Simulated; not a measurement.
`CC[NH][GeH3]` + `CN[SiH3]` → `C[N]([SiH3])[GeH3]` + `CCN` at 700 K and 1 bar (ligand exchange at a Ge–N bond).

Computed with an electronic-structure code on PBE0-D4/def2-TZVP structures; ΔE is electronic, products minus reactants. CCSD(T)/CBS adds triple-zeta CCSD(T) − MP2 to the extrapolated MP2 energy (def2 sets, frozen cores). For Ge outer-core shells are correlated without core-valence functions, which leaves a few kJ/mol of doubt a bond. Scalar relativity is left out up to krypton. Each species was taken in one conformer, which may not be the lowest.

| species | CCSD(T)/CBS energy (Eh) | H − E (kJ/mol) | S (J/(mol·K)) |
| --- | --- | --- | --- |
| `CC[NH][GeH3]` | -2212.32878 | 359.4 | 466.0 |
| `CN[SiH3]` | -386.04948 | 271.2 | 396.1 |
| `C[N]([SiH3])[GeH3]` | -2463.36560 | 332.8 | 504.2 |
| `CCN` | -135.01652 | 298.7 | 354.6 |

H − E and S are ideal-gas, rigid-rotor, harmonic terms from PBE0-D4/def2-TZVP, for one conformer and one mirror image of each species. 1 Eh = 2625.50 kJ/mol, R = 8.31446 J/(mol·K).

Problem. By hand: ΔE, ΔH, ΔS and ΔG.

Solution. ΔE = (-2463.36560) + (-135.01652) − (-2212.32878) − (-386.04948) = -0.00386 Eh = -10.1 kJ/mol. Δ(H − E) = 332.8 + 298.7 − 359.4 − 271.2 = 0.9, so ΔH = -9.2 kJ/mol. ΔS = 504.2 + 354.6 − 466.0 − 396.1 = -3.3 J/(mol·K). ΔG = -9.2 − 700 × (-3.3)/1000 = -6.9 kJ/mol.

Problem. By hand: the equilibrium constant, and the temperature at which ΔG would vanish if ΔH and ΔS stayed fixed.

Solution. log₁₀ K = −ΔG/(RT ln 10) = 0.5. ΔG = 0 at ΔH/ΔS = 2788 K, far beyond where these terms or the molecules hold.

The number of gas molecules stays the same, so ΔS is small and ΔH decides. A doubt of 5 kJ/mol in ΔE shifts log₁₀ K by 0.4 here. Other conformers and mirror images would add mixing entropy, several J/(mol·K) or more a flexible species. These are equilibria of isolated gas molecules and say nothing of rates. Largest T1 diagnostic: 0.011 (customary marks: 0.02 for closed shells, 0.045 for open ones).

Wall-clock times of runs on species here (10 to 13 atoms): PBE0-D4/def2-TZVP relaxation (4 runs), 7.5 s to 3 min each on 2 to 4 threads, plus one NVIDIA H100 GPU for one of the runs; PBE0-D4/def2-TZVP vibrational analysis (4 runs), 47 s to 9.5 min each on 2 to 4 threads, plus one NVIDIA H100 GPU for one of the runs. They ran on AMD EPYC or AMD EPYC 7R13 (where recorded). Some hosts and some GPUs were shared with other jobs. The program was a development build.
